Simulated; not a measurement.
The thallium ion Tl+, configuration [Kr] 4d10 4f14 5s2 5p5 5d10 6s2 6d1 (not the ground configuration). Calculated with a radial shooting solver on a logarithmic mesh with Libxc functionals: Dirac Kohn-Sham, revPBE, spin-unpolarised, spherical densities, point nucleus; open shells are shared between the two j in proportion to 2j + 1.

Normalised radial functions P(r) = r R(r) (large component), r in bohr:

```
   r/bohr * 6d5/2 (the largest magnitude, 0.446, reaches the edge; | marks zero)
 0.000862                             *
 0.001197                             *
 0.001648                             *
 0.002288                             *
 0.003176                             *
 0.004408                             *
  0.00612                             *
 0.008427                             *
   0.0117                             *
  0.01624                             *
  0.02254                             *
   0.0313                             |*
   0.0431                             |*
  0.05983                             |  *
  0.08305                             |   *
   0.1153                             |   *
   0.1588                             | *
   0.2204                           * |
    0.306                        *    |
   0.4247                         *   |
   0.5896                             | *
    0.812                             |        *
    1.127                             |         *
    1.565                             |  *
    2.172                    *        |
    3.015         *                   |
    4.153  *                          |
    5.765  *                          |
    8.002             *               |
    11.11                       *     |
    15.42                            *|
```

6d5/2: eigenvalue -4.180 eV, 3 radial nodes at r = 0.188, 0.532, 1.70 bohr, <r> = 5.53 bohr, 90 % of the charge inside 8.21 bohr.

Run time: the calculation behind this took 0.31 s of wall time on one thread (processor not recorded).
